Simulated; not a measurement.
Isomers of C2H6SiZn, relaxed with PBE0-D4/def2-TZVP; electronic energies, one conformer each and not always the lowest. Functionals use def2-TZVPP; CBS adds triple-zeta CCSD(T) − MP2 to the MP2 limit of def2-TZVPP and def2-QZVPP.

Scalar relativity is left out up to krypton.

Order them by energy at frozen-core CCSD(T)/CBS, lowest first. (An estimate is asked.)
A. `C[CH]1[SiH2][Zn]1`
B. `C1[CH2][Zn][SiH2]1`
C. `C=[CH][Zn][SiH3]`

C (0.0 kJ/mol), B (48.8 kJ/mol), A (150.1 kJ/mol).

How do B2PLYP, HF/CBS(def2), MP2/CBS(def2), PBE0-D4 place them (kJ/mol, against `C=[CH][Zn][SiH3]`)? (An estimate is asked.)

The calculation gave: 
```json
{"isomer": "`C1[CH2][Zn][SiH2]1`", "B2PLYP": "56.0", "HF/CBS(def2)": "100.8", "MP2/CBS(def2)": "40.0", "PBE0-D4": "33.2"}
{"isomer": "`C[CH]1[SiH2][Zn]1`", "B2PLYP": "158.0", "HF/CBS(def2)": "209.8", "MP2/CBS(def2)": "147.7", "PBE0-D4": "140.7"}
```

Wall-clock times of runs on species here (10 atoms): PBE0-D4/def2-TZVPP single point (3 runs), 2.9 to 4.4 s each; PBE0-D4/def2-TZVP vibrational analysis, 1.9 min. They ran on 4 threads of various AMD EPYC and Arm Neoverse processors. The hosts were shared, and the program was a development build.
